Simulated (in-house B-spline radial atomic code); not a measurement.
# Neutral thorium: [Xe] 4f14 (5d3/2)3 (5d5/2)6 6s2 6p6 (6d5/2)2 7s2 (7f5/2)1 (an excited or competing configuration)

Level of theory: Dirac-Hartree-Fock, average of the jj configuration, Fermi nucleus of rms radius 5.7848 fm; calculated with a radial B-spline atomic code at the basis-set limit.

Z_r = [3n² - l(l+1)]/(2<r>); Z_e = n√(-2ε); the last column is Slater's effective charge. Values are occupation-weighted means over j. An effective charge above Z reflects the relativistic contraction of the inner shells.

```tsv
shell	electrons	ε (eV)	<r> (bohr)	Z_r	Z_e	Slater
1s	2	-110450	0.0141	106.35	90.10	89.70
2s	2	-20660	0.05845	102.66	77.94	85.85
2p	6	-17589	0.05414	92.36	71.91	85.85
3s	2	-5273.1	0.1519	88.86	59.06	78.75
3p	6	-4389.6	0.1549	80.68	53.89	78.75
3d	10	-3467	0.1423	73.78	47.89	68.85
4s	2	-1383.7	0.3313	72.45	40.34	62.25
4p	6	-1086.1	0.3533	65.10	35.74	62.25
4d	10	-737.93	0.3696	56.81	29.46	50.85
4f	14	-380.42	0.3697	48.69	21.15	39.45
5s	2	-330.73	0.6994	53.62	24.65	32.35
5p	6	-235.04	0.7782	46.90	20.78	32.35
5d	9	-118.31	0.9206	37.48	14.74	19.20
6s	2	-67.236	1.519	35.55	13.34	13.10
6p	6	-39.711	1.805	29.36	10.25	13.10
6d	2	-12.854	2.698	18.90	5.83	4.65
7s	2	-11.067	3.729	19.71	6.31	4.15
7f	1	-0.54601	31.32	2.16	1.40	1.00
```

The least bound orbital is 7f5/2 at -0.546 eV, and it is also the most diffuse (<r> = 31.32 bohr). The part-filled 5d shell lies below the filled 7s shell in orbital energy.

For the 1s electron the small component carries 12.1 % of the norm, the zero-frequency Breit interaction raises the level by 473.2 eV, self-energy by 320.4 eV, and vacuum polarisation lowers it by 77.33 eV.

Run time: the calculation behind this needed 5.6 s (wall time) on one thread (processor not recorded).
